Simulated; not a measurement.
The numbers below are computed, except where a source is named.
Ba12+, configuration [Kr] 4d8 (the NIST ground configuration). Code: a radial shooting solver on a logarithmic mesh with Libxc functionals. Model: Dirac Kohn-Sham, PBE, spin-unpolarised, spherical densities, point nucleus; open shells are shared between the two j in proportion to 2j + 1.

Normalised radial functions P(r) = r R(r) (large component), r in bohr:

r	4p3/2
0.001759	0.0032
0.002309	0.0054
0.003006	0.0089
0.003946	0.0147
0.005179	0.0242
0.006744	0.0389
0.008852	0.0624
0.01162	0.0982
0.01513	0.1488
0.01986	0.2209
0.02607	0.3133
0.03394	0.4141
0.04455	0.5054
0.05848	0.5376
0.07614	0.4519
0.09995	0.1919
0.1312	-0.2241
0.1708	-0.6346
0.2242	-0.7974
0.292	-0.4790
0.3832	0.2925
0.503	1.0889
0.655	1.3959
0.8597	1.1072
1.128	0.5643
1.469	0.1842
1.929	0.0322
2.532	0.0026
3.297	0.0001
4.327	0.0000

4p3/2: eigenvalue -374.65 eV, 2 radial nodes at r = 0.114, 0.349 bohr, <r> = 0.702 bohr, 90 % of the charge inside 1.02 bohr.

Run time: the calculation behind this took 0.15 s on one thread (processor not recorded).
